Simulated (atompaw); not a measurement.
Cutoff test, Mo (Z = 42), PAW (atompaw)

```
Element                 : Mo (Z = 42)
Generator               : atompaw 4.2.0.5
Type                    : PAW
Functional              : PBE
Relativity              : non-relativistic
Frozen core             : [Ar] 3d10
Valence charge          : 14
Reference configuration : 4s2 4p6 4d5 5s1 5p0
Partial waves           : 4s (bound): rc 2.05 bohr; 5s (bound): rc 2.80 bohr; 4p (bound): rc 2.05 bohr; 5p (bound, empty): rc 2.45 bohr; 4d (bound): rc 2.80 bohr; 4d channel at 0.6 Ry: rc 2.80 bohr
Local potential         : vpsmatchnc scheme with l = 3 at 0 Ry, radius 2.45 bohr
Core correction         : smooth core density matched at 1.40 bohr
Augmentation charge     : sinc compensation charge, radius 2.65 bohr; PAW radius 2.80 bohr; waves and projectors: custom polynom2 7 10 vanderbiltortho
```

The pseudo-atom Hamiltonian at the reference potential is diagonalised in spherical Bessel functions j_l(qr) that vanish at 20 bohr, with q² up to the cutoff. All-electron valence levels (Ry): 4s -4.4662, 5s -0.2789, 4p -2.7724, 5p -0.0757, 4d -0.2933.

**Question.** How do the lowest levels (Ry) of each channel move with the cutoff, and are there ghosts?

**Answer.**

```
cutoff (Ry)     s #1     s #2     p #1     p #2     d #1    d #2    f #1    f #2  Σ f·Δε (mRy)
          8  -4.4152  -0.2786  -1.6199  -0.0736  -0.2587  0.0527  0.1034  0.2222        7190.5
         12  -4.4648  -0.2789  -2.6745  -0.0752  -0.2853  0.0523  0.1034  0.2222         630.5
         18  -4.4661  -0.2789  -2.7701  -0.0756  -0.2903  0.0522  0.1034  0.2222          29.2
         25  -4.4662  -0.2789  -2.7724  -0.0756  -0.2921  0.0522  0.1034  0.2222           6.6
         35  -4.4662  -0.2789  -2.7724  -0.0757  -0.2927  0.0522  0.1034  0.2222           3.3
         45  -4.4662  -0.2789  -2.7724  -0.0757  -0.2931  0.0522  0.1034  0.2222           1.5
         55  -4.4662  -0.2789  -2.7724  -0.0757  -0.2932  0.0522  0.1034  0.2222           0.8
         70  -4.4662  -0.2789  -2.7724  -0.0757  -0.2933  0.0522  0.1034  0.2222           0.4
        400  -4.4662  -0.2789  -2.7724  -0.0757  -0.2933  0.0522  0.1034  0.2222           0.0
```

Result: no extra level below or beside the all-electron valence levels (s, p, d, f tested); 10 mRy is reached at 25 Ry and 1 mRy at 55 Ry.

Time and hardware: the atompaw run behind this took 0.59 s on one thread (processor not recorded).
